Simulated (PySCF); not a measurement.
A PySCF script (with the pyscf-properties extension) for the NMR shieldings of SMILES [CH3][GeH2][C](F)=C1COC1, C$_{5}$H$_{9}$FGeO, on a GFN2-xTB geometry:

```python
import basis_set_exchange as bse
import numpy as np
from pyscf import gto, dft
from pyscf.prop import nmr

atoms = """
C     2.734120    0.518494    0.204411
Ge    1.597364   -0.904297   -0.539875
C    -0.166172   -0.181162   -0.992411
F    -0.268556    0.170134   -2.307540
C    -1.197594    0.028106   -0.199150
C    -1.463120   -0.202133    1.256170
O    -2.782465    0.330568    1.107499
C    -2.592130    0.574249   -0.291491
H     2.839335    1.331725   -0.509797
H     3.724993    0.141748    0.442722
H     2.290809    0.919101    1.112688
H     1.404992   -2.021639    0.445803
H     2.156578   -1.468035   -1.810535
H    -1.471948   -1.248827    1.577722
H    -0.855625    0.388131    1.950040
H    -2.671480    1.636336   -0.543635
H    -3.286100   -0.000470   -0.912531
"""
names = dict.fromkeys(["C", "Ge", "F", "O", "H"], "pcSseg-1")
basis = {el: gto.basis.parse(bse.get_basis(n, elements=[el], fmt="nwchem")) for el, n in names.items()}
mol = gto.M(atom=atoms, basis=basis, charge=0, verbose=0)
mf = dft.RKS(mol, xc="PBE0")
mf.grids.level = 2
mf.grids.alignment = dft.numint.BLKSIZE   # the property module wants whole blocks of grid points
mf.conv_tol = 1e-9
mf.kernel()

calc = nmr.RKS(mf)   # GIAO
C = mf.mo_coeff
Co = C[:, mf.mo_occ > 0]
resp = mf.gen_response(singlet=True, hermi=2)
def vind(x):   # induced exchange potential for any number of trial vectors
    d = np.einsum("pi,xij,qj->xpq", C, 2 * x.reshape(-1, C.shape[1], Co.shape[1]), Co, optimize=True)
    return np.einsum("xpq,pi,qj->xij", resp(d - d.transpose(0, 2, 1)), C, Co, optimize=True).ravel()
mo1, _ = nmr.rhf.solve_mo1(calc, with_cphf=vind)
sigma = calc.kernel(mo1)
for i, s in enumerate(sigma):   # ppm
    print("%2d %-2s %9.2f" % (i, mol.atom_pure_symbol(i), np.trace(s) / 3))
```

**Question.** Give the expected output.

**Answer.** 
```
 0 C     192.64
 1 Ge   1503.90
 2 C      21.30
 3 F     283.49
 4 C      51.06
 5 C     110.29
 6 O     339.49
 7 C     108.40
 8 H      31.09
 9 H      31.45
10 H      31.27
11 H      27.58
12 H      27.62
13 H      26.37
14 H      26.43
15 H      26.22
16 H      26.22
```

These numbers come from an equivalent density-fitted implementation of the same equations, which agrees with the script to about 0.01 ppm for H and up to a few tenths of a ppm for heavy atoms, so last digits may differ.

Relativistic effects, spin–orbit coupling among them, are left out; they matter for Ge and for the light atoms bonded to it.

Size and cost of the density-fitted run: 205 basis functions, 72 s wall time on 1 thread of an Arm Neoverse N1, shared host; peak memory 1 GiB.
